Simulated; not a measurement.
Trial structure: CH6F2Si2 (intended: SMILES C[SiH2][SiH](F)F), flat 2D drawing with 0.05 A of noise.

```xyz
11

C      1.9345    -0.0702     0.0158
Si     0.1700    -0.0598    -0.0026
Si    -1.7625    -0.0460     0.0316
F     -1.8171     1.8234     0.0240
F     -3.6273     0.0319     0.0181
H      2.0287    -1.0782    -0.0202
H      1.8591     1.0335    -0.0645
H      2.9595    -0.0374    -0.0357
H     -0.0405    -1.4991    -0.0113
H      0.0535     1.4217     0.0291
H     -1.7580    -1.5198     0.0156
```
Charge 0, spin multiplicity 1.

**Question.** What does the optimisation end at, by PBE0/def2-TZVP, restricted?

**Answer.** After 28 energy evaluations the energy has fallen by 1238.9 kJ/mol and the intended bonds are there. The end point (C1): minimum.

Final geometry:
Distances (Å): C1–Si2 1.876, C1–H6 1.092, C1–H7 1.092, C1–H8 1.092, Si2–Si3 2.345, Si2–H9 1.490, Si2–H10 1.489, Si3–F4 1.595, Si3–F5 1.597, Si3–H11 1.484; angles (°): Si2–C1–H6 111.1, Si2–C1–H7 110.4, Si2–C1–H8 110.8, H6–C1–H7 108.1, H6–C1–H8 108.2, H7–C1–H8 108.2, C1–Si2–Si3 111.1, C1–Si2–H9 110.8, C1–Si2–H10 111.1, Si3–Si2–H9 107.4, Si3–Si2–H10 108.1, H9–Si2–H10 108.2, Si2–Si3–F4 110.2, Si2–Si3–F5 109.6, Si2–Si3–H11 116.3, F4–Si3–F5 106.8, F4–Si3–H11 106.9, F5–Si3–H11 106.6.

Another start of this set ends 1.07 kJ/mol lower at this level (same bonds; that end against this one: another conformation, C–Si–Si–F torsions 58° against 58/175°; Cs). Bonds are judged by distance (1.2 times the sum of covalent radii, 1.32 for bridging hydrogen, 1.5 where pieces are held stiffly; atoms across a flat four-ring of two O, N, S or halogen bridges, and doubly bridged s-block atoms, are not joined).

The first relaxation and Hessian took roughly 16 core-minutes.
